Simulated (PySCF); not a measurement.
A PySCF script (with the pyscf-properties extension) for the NMR shieldings of SMILES CN(C)/C=C/C=O, C$_{5}$H$_{9}$NO, on a GFN2-xTB geometry:

```python
import basis_set_exchange as bse
import numpy as np
from pyscf import gto, dft
from pyscf.prop import nmr

atoms = """
C    -1.319367    1.185333    0.133603
N    -0.772900   -0.147032    0.074475
C    -1.726414   -1.224118    0.124278
C     0.542624   -0.375972    0.176864
C     1.551805    0.523576    0.299871
C     2.905614    0.050923    0.351703
O     3.262905   -1.110260    0.287687
H    -1.438720    1.526179    1.167246
H    -0.663488    1.879290   -0.388375
H    -2.294920    1.196238   -0.351441
H    -2.420890   -1.152606   -0.717379
H    -1.212524   -2.181233    0.073216
H    -2.305821   -1.187629    1.052751
H     0.837226   -1.417875    0.136247
H     1.388596    1.586256    0.369978
H     3.658674    0.857876    0.465349
"""
names = dict.fromkeys(["C", "N", "O", "H"], "pcSseg-1")
basis = {el: gto.basis.parse(bse.get_basis(n, elements=[el], fmt="nwchem")) for el, n in names.items()}
mol = gto.M(atom=atoms, basis=basis, charge=0, verbose=0)
mf = dft.RKS(mol, xc="PBE0")
mf.grids.level = 2
mf.grids.alignment = dft.numint.BLKSIZE   # the property module wants whole blocks of grid points
mf.conv_tol = 1e-9
mf.kernel()

calc = nmr.RKS(mf)   # GIAO
C = mf.mo_coeff
Co = C[:, mf.mo_occ > 0]
resp = mf.gen_response(singlet=True, hermi=2)
def vind(x):   # induced exchange potential for any number of trial vectors
    d = np.einsum("pi,xij,qj->xpq", C, 2 * x.reshape(-1, C.shape[1], Co.shape[1]), Co, optimize=True)
    return np.einsum("xpq,pi,qj->xij", resp(d - d.transpose(0, 2, 1)), C, Co, optimize=True).ravel()
mo1, _ = nmr.rhf.solve_mo1(calc, with_cphf=vind)
sigma = calc.kernel(mo1)
for i, s in enumerate(sigma):   # ppm
    w = np.linalg.eigvalsh((s + s.T) / 2)
    print("%2d %-2s iso %8.1f  s11 %8.1f  s22 %8.1f  s33 %8.1f" % (i, mol.atom_pure_symbol(i), w.mean(), *w))
```

**Question.** Give the expected output.

**Answer.** 
```
 0 C  iso    150.2  s11    128.1  s22    136.6  s33    185.7
 1 N  iso    167.9  s11     97.4  s22    196.7  s33    209.7
 2 C  iso    140.5  s11    107.8  s22    127.5  s33    186.2
 3 C  iso     32.5  s11    -61.3  s22     29.0  s33    129.8
 4 C  iso     86.9  s11      7.2  s22    104.0  s33    149.6
 5 C  iso     -1.0  s11    -95.9  s22     -8.0  s33    100.9
 6 O  iso   -223.2  s11   -724.1  s22   -334.4  s33    388.9
 7 H  iso     29.0  s11     25.2  s22     26.3  s33     35.5
 8 H  iso     28.6  s11     24.3  s22     27.5  s33     34.0
 9 H  iso     29.2  s11     24.7  s22     27.9  s33     34.8
10 H  iso     28.6  s11     24.7  s22     26.4  s33     34.8
11 H  iso     28.6  s11     24.5  s22     27.3  s33     34.0
12 H  iso     28.6  s11     24.7  s22     26.1  s33     34.8
13 H  iso     24.1  s11     20.7  s22     23.2  s33     28.4
14 H  iso     26.9  s11     23.3  s22     25.6  s33     31.7
15 H  iso     22.2  s11     20.0  s22     21.8  s33     24.9
```

These numbers come from an equivalent density-fitted implementation of the same equations, which agrees with the script to about 0.01 ppm for H and up to a few tenths of a ppm for heavy atoms, so last digits may differ.

**Question.** Turn these shieldings into chemical shifts. δ = σ(ref) − σ, references computed at the same level: ¹³C (σref 186.93), ¹H (σref 31.72) against TMS; NH3 for ¹⁵N (σref 267.73); H2O for ¹⁷O (σref 336.08).

**Answer.** Averaging equivalent atoms: C 5: 187.9; C 3: 154.4; C 4: 100.0; C 0/2: 41.6; N 1: 99.8; O 6: 559.2; H 15: 9.48; H 13: 7.64; H 14: 4.86; H 7/8/9/10/11/12: 2.95 ppm. Unscaled 17O shifts of doubly bonded oxygen tend to come out too high, by tens of ppm or more. Experimental scales use liquid or dissolved standards, which lie at an offset from isolated NH3 (liquid NH3: subtract about 20 ppm) and H2O (liquid H2O: subtract about 36 ppm).

Size and cost of the density-fitted run: 164 basis functions, 17 s wall time on 1 thread of an x86-64 server CPU, shared host.
